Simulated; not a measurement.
Species: neutral livermorium. Configuration: [Rn] 5f14 6d10 7s2 7p4 (a chosen configuration; the ground configuration is not known). All-electron calculation, scalar-relativistic Kohn-Sham, HCTH/407, spin-polarised, spherical densities, point nucleus; open shells are filled with parallel spins first (spin-orbit coupling, left out, can overturn this in heavy ions). Program: a radial shooting solver on a logarithmic mesh with Libxc functionals.

Unscreened Slater integrals over Kohn-Sham orbitals (cm^-1). They are taken over the spin-up orbitals.

| integral | value |
|---|---|
| F0(7p,7p) | 66369 |
| F2(7p,7p) | 35859 |
| F0(7p,7s) | 77626 |
| G1(7p,7s) | 35668 |
| F0(7p,6d) | 81812 |
| F2(7p,6d) | 27142 |
| G1(7p,6d) | 11122 |
| G3(7p,6d) | 9072.5 |
| F0(7s,7s) | 101920 |
| F0(7s,6d) | 114980 |
| G2(7s,6d) | 38840 |
| F0(6d,6d) | 140950 |
| F2(6d,6d) | 75694 |
| F4(6d,6d) | 51273 |

Derived for the open shells (J is the average intra-shell exchange parameter used in DFT+U). 7p: J = F2/5 = 7172 cm^-1.

Timing: the calculation behind this took 0.26 s of wall time on one thread (processor not recorded).
